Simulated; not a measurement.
Cf+, 97 electrons, occupied as [Rn] 5f10 7s1 (the NIST ground configuration).

Method: scalar-relativistic Kohn-Sham, exchange-only r2SCAN, spin-unpolarised, spherical densities, finite nucleus; meta-GGA in the generalised Kohn-Sham scheme; Fermi nuclear charge, rms radius 5.84 fm (estimated from 0.836 A^(1/3) + 0.57 fm); computed with a radial shooting solver on a logarithmic mesh with Libxc functionals.

Energy parts (hartree):
part                   energy
total             -32910.3194
kinetic            39792.1472
electron-nucleus  -84296.7411
Hartree            12117.8007
exchange            -523.5263

Orbitals (lengths in bohr, moments of r in powers of bohr; r(90%) holds 90 % of the orbital's charge):
| orbital | occ. | eigenvalue (hartree) | r(90%) | <r^4> |
|---|---|---|---|---|
| 1s | 2 | -4984.675 | 0.0231 | 1.390e-07 |
| 2s | 2 | -956.9667 | 0.0815 | 0.00001841 |
| 2p | 6 | -776.2483 | 0.0809 | 0.00001796 |
| 3s | 2 | -247.2011 | 0.197 | 0.0006462 |
| 3p | 6 | -197.6101 | 0.210 | 0.0008124 |
| 3d | 10 | -158.5514 | 0.198 | 0.0006347 |
| 4s | 2 | -65.73591 | 0.412 | 0.01262 |
| 4p | 6 | -49.52530 | 0.452 | 0.01808 |
| 4d | 10 | -34.56408 | 0.479 | 0.02238 |
| 4f | 14 | -19.26470 | 0.485 | 0.02344 |
| 5s | 2 | -15.16256 | 0.833 | 0.2137 |
| 5p | 6 | -10.03496 | 0.949 | 0.3573 |
| 5d | 10 | -4.95381 | 1.12 | 0.6989 |
| 5f | 10 | -0.34673 | 1.95 | 8.004 |
| 6s | 2 | -2.31761 | 1.87 | 5.361 |
| 6p | 6 | -1.12593 | 2.40 | 14.58 |
| 7s | 1 | -0.30783 | 5.46 | 376.5 |

The highest occupied level is 7s at -8.377 eV. The density falls to 0.001 e/bohr^3 at r = 4.47 bohr. Summed over all electrons, <r^2> = 70.72 bohr^2, which gives a Langevin (diamagnetic) susceptibility term of -56 x 10^-6 cm^3/mol. The electron density at the nucleus is 1.149e+07 e/bohr^3 (large components only).

Timing: the calculation behind this took 0.16 s of wall time on one thread (processor not recorded).
